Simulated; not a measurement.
Reaction (formal exchange of groups at the Al–C bond): `C=C[CH2][AlH][CH3]` + `BO` → `[CH3][AlH][BH]O` + `C=CC`

Computed with an electronic-structure code on PBE0-D4/def2-TZVP structures; ΔE is electronic, products minus reactants. CBS: MP2 limit from def2 TZ/QZ plus the TZ coupled-cluster correction, frozen cores. This one scheme is used for every species. Functionals use def2-TZVPP. Each species was taken in one conformer, which may not be the lowest.

```tsv
level	ΔE (kJ/mol)	difference from CCSD(T)/CBS
PBE-D4	62.9	7.5
BHLYP-D4	53.1	-2.3
ωB97M-V	64.2	8.8
PBE-QIDH	65.8	10.4
revPBE	50.2	-5.2
LC-ωPBE	56.1	0.7
CCSD/def2-SVP	42.6	-12.8
MP2/def2-QZVPP	71.5	16.1
SCS-MP2/def2-QZVPP	58.3	2.9
HF/CBS(def2)	31.0	-24.4
CCSD(T)/CBS	55.4	0
```

Largest T1 diagnostic among the species: 0.014.

From BLYP to BHLYP (50 % exact exchange), in def2-TZVPP and without D4, ΔE moves by +3.8 kJ/mol. In def2-TZVPP, CCSD(T) changes the Hartree–Fock value by +24.2 kJ/mol (the triples alone add +5.9 kJ/mol) and MP2 changes it by +40.4 kJ/mol. Leaving LDA and LC-ωPBE aside and taking each functional with its dispersion term where it has one, the values, not all of them listed here, spread over 20.5 kJ/mol, from BLYP-D4 to r2SCAN-D4. LDA lies +19.7 kJ/mol from PBE without D4.

CCSD(T)/CBS has its own doubt, a few kJ/mol and more with outer-core shells, so smaller differences from it don't rank the levels.

Wall times of runs on species here (5 to 14 atoms): BLYP-D4/def2-TZVPP single point (4 runs), 0.65 to 2.6 s each; PBE0-D4/def2-TZVP vibrational analysis (4 runs), 13 s to 2.6 min each. They ran on 2 to 4 threads of Arm Neoverse V1 or Intel Xeon Platinum 8488C (where recorded). Some hosts were shared with other jobs. The program was a development build.
